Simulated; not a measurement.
Reactions of `B[NH][AlH][Cl]`.

Gas-phase electronic energies from the program, PBE0-D4/def2-TZVP geometries. CCSD(T)/CBS is the MP2 limit (def2-TZVPP, def2-QZVPP) plus CCSD(T) − MP2 in def2-TZVPP, frozen cores. This one scheme is used for every species. DFT in def2-TZVPP. Elements past krypton have def2 core potentials. For Ga, In outer-core shells are correlated without core-valence functions, which leaves a few kJ/mol of doubt a bond. Scalar relativity is left out up to krypton. One conformer a species, not always the lowest. Close contacts that the SMILES don't draw, and that count in the energies: H···Al 1.99 Å in `B[NH][AlH][Cl]`; Al···F 2.02 Å in `FC[SiH2][AlH][Cl]`; O···B 1.68 Å in `BCO`.

```csv
reaction,CCSD(T)/CBS(def2) (kJ/mol)
`B[NH][AlH][Cl]` + `[OH][Ga]([Cl])[O][SiH3]` → `B[O][Ga]([Cl])[O][SiH3]` + `[NH2][AlH][Cl]`,-10
`B[NH][AlH][Cl]` + `F[CH2][InH][SiH3]` → `[BH2][InH][CH2]F` + `[SiH3][NH][AlH][Cl]`,?
`B[NH][AlH][Cl]` + `FC[SiH3]` → `FC[SiH2][AlH][Cl]` + `BN`,46
`B[NH][AlH][Cl]` + `N=C=N` → `BN=C=N` + `[NH2][AlH][Cl]`,7
`B[NH][AlH][Cl]` + `CC(C)N` → `CC(C)[NH][AlH][Cl]` + `BN`,-22
`B[NH][AlH][Cl]` + `BCO` → `BC[O][AlH][Cl]` + `BN`,-63
`B[NH][AlH][Cl]` + `CC([SiH3])C=N` → `BC(C)C=N` + `[SiH3][NH][AlH][Cl]`,?
`B[NH][AlH][Cl]` + SiH₄ → BH₃ + `[SiH3][NH][AlH][Cl]`,77
```

Problem. Fill in the missing values. (Best estimate.)

Solution. The calculation gave: `B[NH][AlH][Cl]` + `F[CH2][InH][SiH3]` → `[BH2][InH][CH2]F` + `[SiH3][NH][AlH][Cl]`: +109.8 kJ/mol; `B[NH][AlH][Cl]` + `CC([SiH3])C=N` → `BC(C)C=N` + `[SiH3][NH][AlH][Cl]`: +63.7 kJ/mol.

Largest T1 diagnostic: 0.017, for `N=C=N`.

Wall times of runs on species here (4 to 15 atoms): PBE0-D4/def2-TZVPP single point (20 runs), 0.45 to 6.5 s each on 2 to 4 threads, plus one NVIDIA H100 GPU for 2 of the runs; PBE0-D4/def2-TZVP vibrational analysis (12 runs), 3.5 s to 3.2 min each on 2 to 4 threads, plus one NVIDIA H100 GPU for one of the runs. They ran on various AMD EPYC, Arm Neoverse and Intel Xeon processors (where recorded). Some hosts and some GPUs were shared, and the program was a development build.
